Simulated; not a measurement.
A set of 12 reactions (group exchange), with CCSD(T)/CBS values in kJ/mol:

| reaction | ΔE |
| --- | --- |
| `[BH2][GeH2][CH]=O` + `C/C=C/Cl` → `[BH2][GeH2][Cl]` + `C/C=C/C=O` | -166.6 |
| `B[CH2][Ga]([CH3])[F]` + `F[SiH](Cl)O[SiH3]` → `B[Si](F)(Cl)O[SiH3]` + `[CH3][Ga]([CH3])[F]` | 61.0 |
| `[SeH][SiH]1BS1` + `C=[N][AlH2]` → `[AlH2]/[N]=C\[SeH]` + `B1[SiH2]S1` | 75.5 |
| `C[SiH2]SS` + `COB[SiH3]` → `C[SiH2]OB[SiH3]` + `CSS` | -75.2 |
| `[CH3][Ga]([CH3])[TeH]` + `O=CC=O` → `O=C[TeH]` + `[CH3][Ga]([CH3])[CH]=O` | 150.7 |
| `[F][AlH][SeH]` + `N[SiH3]` → `N[SiH2][AlH][SeH]` + H–F | 187.9 |
| `[SiH3]C[SiH](Cl)Cl` + `C=C` → `C=C[SiH](Cl)Cl` + `C[SiH3]` | 6.4 |
| `[CH3][Al]([CH3])[OH]` + `OB(O)SC(F)(F)F` → `[CH3][Al]([CH3])[S]B(O)O` + `OC(F)(F)F` | -9.6 |
| `CSBCl` + `C[SiH2]N` → `N[SiH2]CBCl` + CH₃SH | 62.8 |
| `C[S][SnH3]` + `C#CCCl` → `C#C[CH](Cl)[SnH3]` + CH₃SH | 72.2 |
| `C[S][SnH2][Cl]` + `NC[SeH]` → `[Cl][SnH2][SeH]` + `CSCN` | -35.2 |
| `C[SiH2]SS` + `CB[NH][AlH2]` → `C[SiH2]B[NH][AlH2]` + `CSS` | 132.9 |

Computed with an electronic-structure code on PBE0-D4/def2-TZVP structures; ΔE is electronic, products minus reactants. CCSD(T)/CBS is the MP2 limit (def2-TZVPP, def2-QZVPP) plus CCSD(T) − MP2 in def2-TZVPP, frozen cores. This one scheme is used for every species. Double bonds are as drawn, so ΔE can hold a change between cis and trans. Functionals use def2-TZVPP. B3LYP here is the variant with VWN-RPA as its local correlation; programs differ in this. def2 core potentials past Kr. For Ga, Ge, Se, Sn, Te outer-core shells are correlated without core-valence functions, which leaves a few kJ/mol of doubt a bond. Scalar relativity is left out up to krypton. One conformer a species, not always the lowest. Close contacts that the SMILES don't draw, and that count in the energies: H···Al 1.95 Å in `CB[NH][AlH2]`.

Problem. Give the mean, mean absolute and largest difference (level minus CCSD(T)/CBS, kJ/mol) for: r2SCAN-D4, PBE0-D4, B3LYP-D4, ωB97M-V, B2PLYP, PBE, B3LYP, SCS-MP2/def2-TZVPP, CCSD/def2-TZVPP, CCSD(T)/def2-TZVPP, HF/def2-QZVPP, MP2/def2-QZVPP, MP2/CBS(def2), CCSD/CBS(def2). (Best estimate.)

Solution. The program gave:
| level | mean | mean absolute | largest |
| --- | --- | --- | --- |
| r2SCAN-D4 | -2.0 | 4.5 | -16.4 |
| PBE0-D4 | -3.0 | 5.3 | -18.6 |
| B3LYP-D4 | -2.3 | 4.3 | -13.2 |
| ωB97M-V | 0.3 | 2.1 | 8.1 |
| B2PLYP | -0.8 | 4.5 | 12.3 |
| PBE | -3.5 | 9.2 | -26.6 |
| B3LYP | -1.9 | 6.6 | -15.0 |
| SCS-MP2/def2-TZVPP | 0.4 | 3.8 | 13.3 |
| CCSD/def2-TZVPP | -1.0 | 3.2 | -5.2 |
| CCSD(T)/def2-TZVPP | -1.1 | 2.1 | -5.0 |
| HF/def2-QZVPP | -1.5 | 13.5 | 31.0 |
| MP2/def2-QZVPP | 1.4 | 4.0 | 9.3 |
| MP2/CBS(def2) | 1.8 | 3.7 | 8.4 |
| CCSD/CBS(def2) | 0.0 | 2.2 | 5.1 |

The largest T1 diagnostic in the set is 0.017, for `B1[SiH2]S1` (customary mark 0.02).

CCSD(T)/CBS is a level of theory with its own doubt, and the functionals carry their triple-zeta basis error, so these figures describe this set and don't rank the functionals.

Wall-clock times of runs on species here (2 to 15 atoms): PBE0-D4/def2-TZVPP single point (45 runs), 0.15 to 7.5 s each on 2 to 4 threads, plus one NVIDIA H100 GPU for 2 of the runs; r2SCAN-D4/def2-TZVPP single point (45 runs), 0.5 to 11 s each on 2 to 4 threads, plus one NVIDIA H100 GPU for 2 of the runs; wB97M-V/def2-TZVPP single point (45 runs), 0.55 to 25 s each on 2 to 4 threads, plus one NVIDIA H100 GPU for 2 of the runs; CCSD(T)/def2-QZVPP single point (5 runs), 0.75 s to 2.5 min each on 2 to 4 threads, plus one NVIDIA H100 GPU for one of the runs; PBE0-D4/def2-TZVP relaxation (45 runs), 0.76 s to 3.1 min each on 2 to 4 threads, plus one NVIDIA H100 GPU for 2 of the runs; PBE0-D4/def2-TZVP vibrational analysis (36 runs), 1.2 s to 5.9 min each on 2 to 4 threads. They ran on various AMD EPYC, Arm Neoverse and Intel Xeon processors (where recorded). Some hosts and some GPUs were shared with other jobs. The program was a development build.
